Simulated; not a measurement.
System: C2ClF2, net charge -1, singlet state. It need not be the lowest isomer of its formula. Whether it binds its extra electron was not tested at this geometry. 
Structure (B3LYP-D3(BJ)/def2-TZVP minimum search):
SMILES: [C-](Cl)=C(F)F
```xyz
5

C      0.5580    -0.8025     0.0284
C     -0.7020    -0.4034     0.0659
F     -1.7428    -1.2854     0.1841
F     -1.2971     0.8328     0.0083
Cl     1.6602     0.6652    -0.1351
```
Charge -1, spin multiplicity 1.

Basis-set convergence of Hartree-Fock and MP2 correlation energies (hartree) with the program. Cores are frozen in the correlated levels unless marked. Spin-orbit coupling is left out. No relativistic terms.

```
basis            functions       E(HF)  E(corr, MP2)
---------------  ---------  ----------  ------------
aug-cc-pV(D+d)Z        124  -734.08590      -0.82832
aug-cc-pV(T+d)Z        239           …             …
```

### Question
Complete the blanks.

### Answer

- aug-cc-pV(T+d)Z, E(HF): -734.16918
- aug-cc-pV(T+d)Z, E(corr, MP2): -1.03036
